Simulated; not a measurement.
One start relaxed at several levels (unnamed code in def2-TZVP with def2 ECPs; PBE unrestricted, r2SCAN unrestricted, B3LYP (VWN5) unrestricted, PBE0 unrestricted): Mo(O)3, multiplicity 1.

```xyz
4

Mo     0.0010    -0.0293     0.0045
O     -1.1178    -1.1997    -0.1490
O     -0.0865     1.3684    -0.9951
O      1.2033    -0.1394     1.1396
```
Charge 0, spin multiplicity 1.

Bonds are judged by distance (1.2 times the sum of covalent radii, 1.32 for bridging hydrogen, 1.5 where pieces are held stiffly; atoms across a flat four-ring of two O, N, S or halogen bridges, and doubly bridged s-block atoms, are not joined).

```json
[
 {"level": "PBE", "first stationary point": "minimum", "lowering from it (kcal/mol)": "0.0", "final structure": "same bonds, pyramidal, angles summing to 327°", "point group": "C3v", "Mo–O bonds (Å)": "1.717", "lowest mode (cm⁻¹)": "266", "rough cost (core-s, shared machine)": "80"},
 {"level": "r2SCAN", "first stationary point": "minimum", "lowering from it (kcal/mol)": "0.0", "final structure": "same bonds, pyramidal, angles summing to 329°", "point group": "C3v", "Mo–O bonds (Å)": "1.705", "lowest mode (cm⁻¹)": "267", "rough cost (core-s, shared machine)": "200"},
 {"level": "B3LYP (VWN5)", "first stationary point": "minimum", "lowering from it (kcal/mol)": "0.0", "final structure": "same bonds, pyramidal, angles summing to 331°", "point group": "C3v", "Mo–O bonds (Å)": "1.706", "lowest mode (cm⁻¹)": "250", "rough cost (core-s, shared machine)": "200"},
 {"level": "PBE0", "first stationary point": "minimum", "lowering from it (kcal/mol)": "0.0", "final structure": "same bonds, pyramidal, angles summing to 331°", "point group": "C3v", "Mo–O bonds (Å)": "1.692", "lowest mode (cm⁻¹)": "259", "rough cost (core-s, shared machine)": "200"}
]
```

No other multiplicity that converged ends lower. At the end point <S²> = 0.00. Spin–orbit coupling is left out, which matters for heavy atoms.
